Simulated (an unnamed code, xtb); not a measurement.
**C3H5BrFLi: which of two structures lies lower**

Structure X is a singlet given by its coordinates and structure Y is a singlet given by its coordinates. Both are isolated molecules in the gas phase, relaxed with PBE0-D3(BJ)/def2-SVP.

X (Å):

```xyz
11

C    -0.9322    1.3164   -1.2403
C    -0.1556    0.6574   -0.3946
C     0.2601    0.9395    0.9937
Br    0.0643   -2.7557    2.1113
F     0.3928   -0.5374   -0.8566
Li    0.4207   -2.1643    0.0178
H    -1.3851    2.2576   -0.9301
H    -1.1275    0.9346   -2.2431
H     1.3531    1.0667    1.0517
H    -0.2227    1.8573    1.3508
H    -0.0091    0.0974    1.6572
```

Close contacts (Å): C1–C2 1.32, C2–C3 1.48, C2–F5 1.39, Br4–Li6 2.20, F5–Li6 1.85, C1–H7 1.09, C1–H8 1.09, C3–H9 1.10, C3–H10 1.10, C3–H11 1.11.

Y (Å):

```tsv
atom	x (Å)	y (Å)	z (Å)
C	0.1567	1.4314	0.8253
C	-0.5416	1.8869	2.0587
C	-0.6840	1.2619	3.2173
Br	1.8359	-2.1469	0.9760
F	-0.1616	0.0082	3.4481
Li	0.7841	-1.4007	2.7574
H	0.6163	0.4336	0.8989
H	0.9497	2.1475	0.5570
H	-0.5488	1.4144	-0.0207
H	-1.0165	2.8743	2.0406
H	-1.2019	1.6194	4.1067
```

Close contacts (Å): C1–C2 1.49, C2–C3 1.32, C3–F5 1.38, Br4–Li6 2.20, F5–Li6 1.83, C1–H7 1.10, C1–H8 1.10, C1–H9 1.10, C2–H10 1.10, C3–H11 1.09.

Question: Estimate E(Y) − E(X) at the level CCSD(T)/def2-SVP + ΔMP2/def2-TZVPP.

Answer: Calculated at CCSD(T)/def2-SVP + ΔMP2/def2-TZVPP: E(Y) − E(X) = +18.8 kJ/mol, so structure X lies lower.

The same difference at several levels:

```tsv
level	geometry	E(Y) − E(X) (kJ/mol)	departure from the last row (kJ/mol)	job, with rough time for the two
GFN2-xTB	GFN2-xTB	+9.9	−8.9	optimisation
HF/STO-3G	GFN2-xTB	+3.2	−15.6	single point, 0.52 s
r2SCAN-D4/def2-SVP	GFN2-xTB	+19.1	+0.3	single point, 5.1 s
PBE0-D3(BJ)/def2-SVP	PBE0-D3(BJ)/def2-SVP	+16.7	−2.2	optimisation, 88 s
HF/def2-SVP	PBE0-D3(BJ)/def2-SVP	+15.5	−3.3	part of the CCSD(T) run
MP2/def2-SVP	PBE0-D3(BJ)/def2-SVP	+17.6	−1.2	part of the CCSD(T) run
CCSD(T)/def2-SVP	PBE0-D3(BJ)/def2-SVP	+16.3	−2.5	single point
CCSD(T)/def2-SVP + ΔMP2/def2-TZVPP	PBE0-D3(BJ)/def2-SVP	+18.8		single point, 76 s
```

None of the levels shown reverses the order. The largest departure from CCSD(T)/def2-SVP + ΔMP2/def2-TZVPP is that of HF/STO-3G, 15.6 kJ/mol. The last row adds to CCSD(T) the change of the MP2 difference between the two basis sets, here +2.5 kJ/mol.

With harmonic frequencies from PBE0-D3(BJ)/def2-SVP (ideal gas, rigid rotor, one conformer each, 298.15 K, 1 atm): on the last row, ΔE + ΔZPE = +19.8 kJ/mol. A mode under 50 cm⁻¹ makes harmonic enthalpies and free energies unreliable, so none is given.

The correlated steps freeze 13 core orbitals; the filled d shell of Br is correlated; the last core shell of Li is correlated, in a basis made for valence electrons. Programs: unnamed code, xtb 6.7.1; the last row on 2 threads of Arm Neoverse V1 on a shared host.
